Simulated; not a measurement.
Results at the PBE0-D4/def2-TZVP geometry: size of the dipole moment (PBE/def2-TZVPP) 2.42 D; HOMO energy (PBE0/def2-TZVPP) -6.74 eV; ideal-gas entropy at 298 K and 1 bar (rigid rotor, harmonic PBE0-D4/def2-TZVP) 304 J/(mol·K).

Each molecule was computed in one conformer, which needn't be the lowest.

Which molecule gave them?
A. `B[SiH](N)P`
B. `FC1(F)C[SiH2]1`
C. `CC=C(C)C`
D. `C=C=C(O)F`

D. The others give `B[SiH](N)P`: 1.83, -6.63, 341; `CC=C(C)C`: 0.21, -6.60, 332; `FC1(F)C[SiH2]1`: 2.19, -7.38, 311.

Wall-clock times of runs on species here: PBE0-D4/def2-TZVP vibrational analysis (4 runs), 85 s to 3.7 min each. They ran on 2 to 4 threads of Arm Neoverse V1 or Arm Neoverse V2. Shared hosts; development build.
